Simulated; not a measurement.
The gradient vanishes at this geometry of B2F4 (point group D2h).

```xyz
6

B      0.0000     0.0000    -0.7859
B      0.0000     0.0000     0.7859
F      0.0000     0.0000    -2.0604
F      0.0000     0.0000     2.0604
F      1.6929     0.0000     0.0000
F     -1.6929     0.0000     0.0000
```
Charge 0, spin multiplicity 1.

Q: A frequency calculation with PBE-D3(BJ)/def2-TZVP, restricted follows. What does it show?

A: Saddle of order 3, 832i, 382i, 212i cm⁻¹. Vibrational wavenumbers (cm⁻¹): 832i, 382i, 212i, 167, 226, 325, 450, 484, 568, 606, 1392, 1773. The lowest imaginary mode moves mainly B1, B2. Stepping along it and relaxing lowers the energy by 501.5 kJ/mol: the atoms rearrange to a network that is planar, 5 bonds (2 B with 3 neighbours, 4 F with 1 neighbour), SMILES FB(F)B(F)F, and the point group is then D2h (very flat minimum (lowest mode 1i cm⁻¹; its symmetry is not resolved)). The finite-difference Hessian keeps the D3 coordination weights fixed.
